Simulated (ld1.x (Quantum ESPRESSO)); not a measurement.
**Pseudopotential generation for Po (Z = 84): PAW, LDA (PZ), scalar-relativistic.**

polonium (Po), PAW, made with ld1.x (Quantum ESPRESSO) 7.5 (LDA (PZ), scalar-relativistic). Core [Xe] 4f14 5d10, reference 6s2 6p4. Waves: 6s (bound): rcut 1.20, rcutus 1.55 bohr; 6s channel at -0.4 Ry: rcut 1.20, rcutus 1.55 bohr; 6p (bound): rcut 2.00, rcutus 2.20 bohr; 6p channel at 4.75 Ry: rcut 2.00, rcutus 2.20 bohr. Local part: all-electron potential smoothed inside 2.05 bohr (lloc = -1). Core correction: Bessel-smoothed model core inside 0.80 bohr. Augmentation charge: PSQ, inside the norm-conserving radii.

All-electron outer shells of the reference configuration (LDA (PZ), scalar-relativistic, ld1.x):

```json
{"shell": "5p", "level (eV)": "-106.27", "outermost node (bohr)": "0.47", "outermost maximum (bohr)": "0.83"}
{"shell": "5d", "level (eV)": "-33.33", "outermost node (bohr)": "0.50", "outermost maximum (bohr)": "0.99"}
{"shell": "6s", "level (eV)": "-17.20", "outermost node (bohr)": "0.96", "outermost maximum (bohr)": "1.79"}
{"shell": "6p", "level (eV)": "-5.82", "outermost node (bohr)": "1.11", "outermost maximum (bohr)": "2.30"}
```

Q: Does the generator finish with these settings?

A: No. ld1.x (Quantum ESPRESSO) 7.5 stopped with "run_pseudo: Errors in PS-KS equation": the pseudo-atom solver did not find the valence states with the expected number of nodes, which is the usual sign of a ghost state. Before that it printed "Warning: n=1, l=0 expected 0 nodes, found 1".

Cost: the run behind this lasted 0.68 s of wall time on one thread (processor not recorded).
